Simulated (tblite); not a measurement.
Problem. Give a GFN2-xTB geometry of 3-cyanobenzaldehyde (`C(#N)c1cc(C=O)ccc1`).

Solution. 
```
atom  x, y, z in Å
N1     3.7666   -1.1212    0.0086
C2     2.7075   -0.6850    0.0119
C3     1.4008   -0.1385    0.0159
C4     1.2271    1.2464    0.0785
C5    -0.0496    1.7799    0.0831
C6    -1.1535    0.9471    0.0252
C7    -0.9871   -0.4364   -0.0381
C8    -2.1553   -1.3307   -0.1018
O9    -2.1047   -2.5306   -0.1568
C10    0.2950   -0.9797   -0.0426
H11    2.0933    1.8899    0.1223
H12   -0.1826    2.8499    0.1315
H13   -2.1507    1.3634    0.0280
H14   -3.1253   -0.7943   -0.0956
H15    0.4140   -2.0522   -0.0921
```

Orientation and origin are arbitrary. Atoms count from 1 in this order. Of the pairs four or more bonds apart, O9···H15 is among the closest relative to their van der Waals radii: 2.56 Å, 94 % of the sum of Bondi's values. The 10 heavy atoms lie in one plane (0.000 Å rms). The C–C distances run from 1.384 Å (C4–C5, aromatic) to 1.473 Å (C7–C8, drawn single), a spread of 0.089 Å. The 6-membered ring C3–C4–C5–C6–C7–C10 has internal angles of 119.7° to 120.3°; it is planar, 0.00 Å rms from its mean plane, widest ring torsion 0°.

Bonds between heavy atoms (Å): N1≡C2 1.145, C2–C3 1.416, C3–C4 1.397, C4–C5 1.384, C5–C6 1.384, C6–C7 1.395, C7–C8 1.473, C8=O9 1.202, C7–C10 1.392, C3–C10 1.391.

The geometry is computed with GFN2-xTB (gas phase).

Point group: Cs (every atom within 0.08 Å of its image). Its GFN2-xTB frequencies are all real (lowest 95 cm⁻¹). One conformer, not necessarily the lowest (C6–C7–C8–O9 180°).
